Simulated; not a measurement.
Born–Oppenheimer molecular dynamics of ClH8NSi2 (12 atoms, charge 0, multiplicity 1). It starts from a rough guess of a transition structure, not a stationary point.

All numbers below come from an electronic-structure code, UKS CAM-B3LYP-D4/STO-3G.

| Item | Value |
| --- | --- |
| ensemble | NVE (velocity Verlet) |
| time step | 0.5 fs |
| steps asked | 150 |
| starting velocities drawn for | 100 K |
| seed | 826261 |

First frame:

```xyz
12
Properties=species:S:1:pos:R:3
Si -0.845 -0.271 0.089
Cl 0.271 -2.286 -0.870
H -1.844 -0.601 -0.916
H -1.336 1.006 0.666
N -0.530 -1.035 1.584
H 0.683 -0.576 -0.810
Si 1.018 1.262 -0.886
H -0.286 -2.008 1.650
H -0.904 -0.668 2.442
H 1.871 1.618 0.242
H 1.843 1.219 -2.091
H 0.059 2.340 -1.100
```

Question: What does the run give?

Answer: The run went to its last step.

```yaml
steps_done: 150
time_covered: 75 fs
mean_temperature_over_the_second_half: 2417 K
spread_of_the_potential_energy_over_the_second_half: 49.1 meV per atom
mean_potential_energy_of_the_second_half_above_the_start: -249.6 meV per atom
```

The conserved energy stayed within 0.28 meV per atom of its start (net change -0.05 meV per atom), so the integration is sound. The system heated up, since it started high on the potential surface and ran downhill. A run of 0.075 ps of so small a system gives no equilibrium averages. The orbitals stay closed-shell, which can raise the energy where a bond breaks towards radicals; this wasn't checked here. Limits of this set-up: minimal basis.

Question: What happens to the structure?

Answer: The step under study would form Si1–Si7, Cl2–H6 and break Si1–Cl2, H6–Si7. These pairs go: Si1–Si7 2.60 → 4.57 Å, Cl2–H6 1.76 → 4.17 Å, Si1–Cl2 2.49 → 2.16 Å, H6–Si7 1.87 → 1.54 Å. In the last frame they stand as before the step (other bonds may differ from the relaxed reactants and products). It ends as ClH4NSi + H4Si. Pairs count as bonded within 1.25 times the sum of covalent radii (0.12 Å more for H–H). The details hang on the random start.

Question: How do temperature and energy run in time?

Answer: 
| time (fs) | T (K) | potential energy less start (eV) | conserved less start (meV/atom) |
| --- | --- | --- | --- |
| 0.0 | 100 | 0.000 | 0.00 |
| 2.5 | 131 | -0.042 | -0.09 |
| 5.0 | 119 | -0.024 | 0.03 |
| 7.5 | 191 | -0.119 | -0.10 |
| 10.0 | 194 | -0.122 | 0.02 |
| 12.5 | 265 | -0.213 | -0.05 |
| 15.0 | 317 | -0.281 | -0.02 |
| 17.5 | 390 | -0.376 | -0.07 |
| 20.0 | 375 | -0.356 | -0.08 |
| 22.5 | 401 | -0.389 | -0.01 |
| 25.0 | 518 | -0.543 | -0.16 |
| 27.5 | 465 | -0.471 | 0.09 |
| 30.0 | 692 | -0.767 | -0.12 |
| 32.5 | 811 | -0.919 | -0.06 |
| 35.0 | 1005 | -1.170 | -0.05 |
| 37.5 | 1295 | -1.547 | -0.16 |
| 40.0 | 1420 | -1.705 | 0.08 |
| 42.5 | 1847 | -2.261 | -0.23 |
| 45.0 | 1996 | -2.450 | 0.07 |
| 47.5 | 2323 | -2.875 | -0.21 |
| 50.0 | 2453 | -3.042 | -0.04 |
| 52.5 | 2597 | -3.229 | -0.06 |
| 55.0 | 2774 | -3.460 | -0.25 |
| 57.5 | 2585 | -3.211 | 0.07 |
| 60.0 | 2624 | -3.265 | -0.20 |
| 62.5 | 2502 | -3.105 | 0.04 |
| 65.0 | 2588 | -3.216 | -0.06 |
| 67.5 | 2776 | -3.460 | -0.13 |
| 70.0 | 2854 | -3.561 | -0.05 |
| 72.5 | 2930 | -3.659 | -0.16 |
| 75.0 | 2744 | -3.418 | -0.05 |

Time of the run: 9.5 min on 1 thread of Arm Neoverse V2, on a shared host, peak memory 0.17 GiB.
